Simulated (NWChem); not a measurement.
Species: AlPH6O3; SMILES of its parts P.[OH][Al]([OH])[OH]

```xyz
11

Al     0.0127    -0.6953    -0.1152
O      1.4846    -1.0216     0.7350
H      2.2430    -1.3043     0.2083
O      0.0479    -0.7038    -1.8456
H     -0.7451    -1.0162    -2.2998
O     -1.4854    -1.0522     0.6748
H     -1.4370    -1.5222     1.5170
P     -0.0191     1.8510     0.2173
H      1.0033     2.6338    -0.3631
H      0.0437     2.3748     1.5274
H     -1.1289     2.5925    -0.2445
```
Atoms are numbered in this order, from 1.

Coordinates come from a B3LYP/6-31G* (spherical d) optimisation.

List the 6 lowest vertical singlet excitations from PBE/6-31G* (spherical d), TDA (NWChem).


```csv
state,energy (eV),oscillator strength,leading excitation (squared amplitude)
S1,5.58,0.000,HOMO−2 → LUMO (0.50)
S2,5.61,0.000,HOMO−1 → LUMO+1 (0.29)
S3,5.61,0.000,HOMO−1 → LUMO (0.29)
S4,5.76,0.016,HOMO → LUMO (0.73)
S5,5.76,0.016,HOMO → LUMO+1 (0.74)
S6,5.83,0.039,HOMO−2 → LUMO+1 (0.41)
```
